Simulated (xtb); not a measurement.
Here is a job for xtb.
```
$ xtb mol.xyz --gfn 0 --chrg 1 --uhf 1 --alpb cs2 --json

# file mol.xyz
3

O      0.00838048     0.00164066     0.09925610
H     -0.05320696     0.86638286    -0.40979171
H     -0.01383690    -0.87950812    -0.38425707
```

Task: What does this run give for the partial charges in atom order, total energy?

Result: 
```json
{
 "partial_charges_in_atom_order": "O1 -0.23, H2 0.61, H3 0.61",
 "total_energy": "-2.528129 Ha"
}
```
